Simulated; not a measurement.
`[AlH2][BH]C[SeH]` + `[F][GaH][SH]` → `[F][Ga]([SH])[SeH]` + `C[BH][AlH2]`  (formal exchange of groups at the Se–C bond)

Computed with an electronic-structure code on PBE0-D4/def2-TZVP structures; ΔE is electronic, products minus reactants. CCSD(T)/CBS adds triple-zeta CCSD(T) − MP2 to the extrapolated MP2 energy (def2 sets, frozen cores). Functionals use def2-TZVPP. B3LYP here is the variant with VWN-RPA as its local correlation; programs differ in this. For Ga, Se outer-core shells are correlated without core-valence functions, which leaves a few kJ/mol of doubt a bond. Scalar relativity is left out up to krypton. Each species was taken in one conformer, which may not be the lowest. Close contacts that the SMILES don't draw, and that count in the energies: Se···Al 2.75 Å in `[AlH2][BH]C[SeH]`.

(1) Is it downhill or uphill in electronic energy at CCSD(T)/CBS, and by how much? (Best estimate.)

(2) What do these levels give: PBE0-D4, ωB97X-V, ωB97M-V, PBE, B3LYP, HF/def2-TZVPP? (An estimate is asked.)

Largest T1 diagnostic among the species: 0.014.

Results:

(1) The calculation gave: Downhill: ΔE = -121.1 kJ/mol.

(2) Computed: PBE0-D4 -119.3, ωB97X-V -119.6, ωB97M-V -118.6, PBE -117.8, B3LYP -133.1, HF/def2-TZVPP -147.9 kJ/mol.

In def2-TZVPP, CCSD(T) changes the Hartree–Fock value by +27.9 kJ/mol (the triples alone add +4.3 kJ/mol) and MP2 changes it by +25.8 kJ/mol. The D4 term adds +6.3 kJ/mol with B3LYP and +3.0 kJ/mol with PBE0; it sums over pairs of atoms, weighted by their polarisabilities, and B3LYP, whose exchange is more repulsive, gets the larger term. From PBE to PBE0 (25 % exact exchange), in def2-TZVPP and without D4, ΔE moves by −4.5 kJ/mol.

Wall times of runs on species here (5 to 10 atoms): PBE0-D4/def2-TZVPP single point (4 runs), 1 to 4 s each on 2 to 4 threads; PBE0-D4/def2-TZVP vibrational analysis (3 runs), 31 to 77 s each on 2 threads, plus one NVIDIA H100 GPU for one of the runs. They ran on various AMD EPYC and Arm Neoverse processors (where recorded). Some hosts and some GPUs were shared, so the times are rough. The program was a development build.
